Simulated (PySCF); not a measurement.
C3H10AsBO2.
Z-matrix (Å and degrees, PBE0-D3(BJ)/def2-SVP geometry), rows numbered from 1:
```
C 
O   1  1.4046
B   2  1.3579  1  123.70
C   3  1.5788  2  118.03  1   179.43
As  4  1.9777  3  112.04  2    -1.10
O   3  1.3629  2  118.11  1    -0.76
C   6  1.3988  3  124.14  2   178.54
H   1  1.1010  2  109.05  3   128.72
H   1  1.1001  2  111.91  3     7.77
H   1  1.1017  2  109.60  3  -113.16
H   4  1.1039  3  109.63  2  -119.89
H   4  1.1017  3  110.85  2   123.34
H   5  1.5316  4   95.67  3   162.15
H   5  1.5248  4   95.72  3    69.68
H   7  1.1034  6  111.01  3   -87.20
H   7  1.1002  6  108.69  3   154.15
H   7  1.1025  6  112.51  3    34.20
```

The calculation used PySCF, PBE0-D3(BJ)/def2-SVP geometry optimisation, gas phase.

Masses are those of the commonest isotopes; rigid-rotor values at the optimised geometry. The values belong to one conformer with, in the numbering `[CH3:1][O:2][B:3]([CH2:4][AsH2:5])[O:6][CH3:7]`, C1–O2–B3–C4 179°, O2–B3–C4–As5 -1°, B3–C4–As5–H 162° and 70°, O2–B3–O6–C7 179°.

**Question.** Give the principal moments of inertia and the rotational constants in GHz.

**Answer.** Ia = 192.80, Ib = 569.59, Ic = 748.43 u·Å²; 505379 MHz·u·Å²/I gives 2621, 887.3 and 675.3 MHz, that is A = 2.6212, B = 0.8873, C = 0.6753 GHz.

**Question.** What kind of rotor is it?

**Answer.** An asymmetric top. Ray's parameter κ = (2B − A − C)/(A − C) = -0.782; −1 is the prolate and +1 the oblate limit.

**Question.** What does the inertial defect say?

**Answer.** Not planar: Δ = Ic − Ia − Ib = -13.96 u·Å². For a rigid frame Δ = −2 Σ m c², so Σ m c² = 6.98 u·Å² lies off the ab plane: 6.92 from hydrogen and 0.06 from heavier atoms. The atom farthest from that plane is 1.39 Å away.

**Question.** Give the other two planar moments, Paa and Pbb, and the rms extents of the mass along the axes.

**Answer.** Paa = Σ m a² = (Ib + Ic − Ia)/2 = 562.61 and Pbb = Σ m b² = (Ia + Ic − Ib)/2 = 185.82 u·Å². With the mass M = 164.00 u, the rms extents √(P/M) along a, b and c are 1.85, 1.06, 0.21 Å.

**Question.** Give the coordinates in the principal-axis frame, origin at the centre of mass.

**Answer.** The sense of each axis is arbitrary; atoms in the order of the calculation.
```json
{"atom": "C1", "mass (u)": "12.000", "a (Å)": "-1.916", "b (Å)": "2.281", "c (Å)": "-0.010"}
{"atom": "O2", "mass (u)": "15.995", "a (Å)": "-0.911", "b (Å)": "1.300", "c (Å)": "0.004"}
{"atom": "B3", "mass (u)": "11.009", "a (Å)": "-1.162", "b (Å)": "-0.035", "c (Å)": "0.009"}
{"atom": "C4", "mass (u)": "12.000", "a (Å)": "0.070", "b (Å)": "-1.022", "c (Å)": "0.012"}
{"atom": "As5", "mass (u)": "74.922", "a (Å)": "1.795", "b (Å)": "-0.055", "c (Å)": "-0.027"}
{"atom": "O6", "mass (u)": "15.995", "a (Å)": "-2.462", "b (Å)": "-0.444", "c (Å)": "0.014"}
{"atom": "C7", "mass (u)": "12.000", "a (Å)": "-2.864", "b (Å)": "-1.783", "c (Å)": "-0.010"}
{"atom": "H8", "mass (u)": "1.008", "a (Å)": "-1.725", "b (Å)": "3.002", "c (Å)": "0.800"}
{"atom": "H9", "mass (u)": "1.008", "a (Å)": "-2.917", "b (Å)": "1.846", "c (Å)": "0.121"}
{"atom": "H10", "mass (u)": "1.008", "a (Å)": "-1.885", "b (Å)": "2.827", "c (Å)": "-0.967"}
{"atom": "H11", "mass (u)": "1.008", "a (Å)": "0.035", "b (Å)": "-1.661", "c (Å)": "-0.888"}
{"atom": "H12", "mass (u)": "1.008", "a (Å)": "0.023", "b (Å)": "-1.706", "c (Å)": "0.874"}
{"atom": "H13", "mass (u)": "1.008", "a (Å)": "2.642", "b (Å)": "-1.238", "c (Å)": "0.451"}
{"atom": "H14", "mass (u)": "1.008", "a (Å)": "1.687", "b (Å)": "0.505", "c (Å)": "1.387"}
{"atom": "H15", "mass (u)": "1.008", "a (Å)": "-2.941", "b (Å)": "-2.154", "c (Å)": "-1.046"}
{"atom": "H16", "mass (u)": "1.008", "a (Å)": "-3.859", "b (Å)": "-1.862", "c (Å)": "0.454"}
{"atom": "H17", "mass (u)": "1.008", "a (Å)": "-2.172", "b (Å)": "-2.442", "c (Å)": "0.540"}
```

**Question.** List the rotational levels J(Ka,Kc) to J = 2 (K).

**Answer.** Above 0(0,0), as E/k:
J = 1: 1(0,1) 0.075, 1(1,1) 0.158, 1(1,0) 0.168
J = 2: 2(0,2) 0.224, 2(1,2) 0.298, 2(1,1) 0.329, 2(2,1) 0.578, 2(2,0) 0.579

**Question.** Which lines would a microwave search look for?

**Answer.** The dipole components are |μa| = 2.17 D, |μb| = 1.25 D, |μc| = 0.27 D. Intensities carry the squares of the components, which stand as 1.00 : 0.33 : 0.02 (a : b : c). Some lines, for components of 0.1 D or more:

| type | branch | J(Ka,Kc) | MHz | lower level (cm⁻¹) |
| --- | --- | --- | --- | --- |
| b | Q | 5(2,3) ← 5(1,4) | 4613 | 0.891 |
| a | R | 3(2,2) ← 2(2,1) | 4688 | 0.402 |
| b | Q | 3(2,1) ← 3(1,2) | 4986 | 0.395 |
| b | R | 3(1,3) ← 2(0,2) | 5899 | 0.156 |
| a | R | 5(1,4) ← 4(1,3) | 8252 | 0.616 |
| c | R | 2(2,0) ← 1(1,0) | 8557 | 0.117 |
| c | R | 4(1,3) ← 3(0,3) | 9189 | 0.310 |
| c | R | 3(2,1) ← 2(1,1) | 9980 | 0.228 |
| c | R | 4(2,2) ← 3(1,2) | 11397 | 0.395 |
| b | R | 5(2,3) ← 4(1,4) | 14978 | 0.546 |
| b | R | 5(3,3) ← 4(2,2) | 16859 | 0.775 |
| c | R | 5(3,2) ← 4(2,2) | 16886 | 0.775 |
| c | R | 4(4,1) ← 3(3,1) | 19133 | 0.865 |
| b | R | 5(5,1) ← 4(4,0) | 24375 | 1.504 |

Stationary, but not proved a minimum. Constants of a rigid frame at the computed geometry: no zero-point averaging, no centrifugal distortion. A rigid rotor knows nothing of internal rotation, which can split or shift real lines. Quadrupole hyperfine structure (11B, 75As) is left out.

The PBE0-D3(BJ)/def2-SVP geometry optimisation behind this (17 atoms in its input) took 80 s on one thread of Arm Neoverse V1, with a peak memory of 0.68 GiB. The host was shared, so the time is rough.
